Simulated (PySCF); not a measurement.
Species: CH7B3.
Numbering: `[BH2:1][CH:2]([BH2:3])[BH2:4]` (hydrogens: H5, H6 on B1; H7 on C2; H8, H9 on B3; H10, H11 on B4)

Computed, not measured: PySCF 2.14.0, PBE0-D3(BJ)/def2-SVP geometry optimisation, gas phase.

Task: Give the optimised bond lengths and angles.

Result: 
| bond | length (Å) | order |
| --- | --- | --- |
| B1–C2, C2–B3, C2–B4 | 1.547 | single |
| B1–H5 and 5 like bonds | 1.207 | single |
| C2–H7 | 1.092 | single |

Bonds in one row agree within 0.01 Å and their mean is given. Orders are formal, as drawn. A selection of angles:
| angle | degrees |
| --- | --- |
| C2–B1–H5 | 123.1 |
| C2–B1–H6 | 117.7 |
| H5–B1–H6 | 119.2 |
| B1–C2–B3 | 98.9 |
| B1–C2–H7 | 118.6 |

Of the pairs four or more bonds apart, H5···H8 is among the closest relative to their van der Waals radii: 2.52 Å, 105 % of the sum of Bondi's values. All 3 B–C bonds measure 1.547 to 1.548 Å. B1 (three-coordinate boron) is planar (angles 123.1°, 119.2° and 117.7°, sum 360.0°, 0.00 Å off the plane of its three neighbours).

Point group: near C3v, missed by 0.09 Å at most; the miss may be what the optimiser left on a soft mode (C3 holds within 0.08 Å). No PBE0-D3(BJ)/def2-SVP frequencies stand behind this structure, so it isn't proved a minimum. One conformer, not necessarily the lowest (H–B1–C2–B3 53° and -127°, B1–C2–B3–H -48° and 132°, B1–C2–B4–H 52° and -128°).

The PBE0-D3(BJ)/def2-SVP geometry optimisation behind this (11 atoms in its input) took 15 s of wall time on one thread of Arm Neoverse V2, with a peak memory of 0.39 GiB. The host was shared with other jobs.
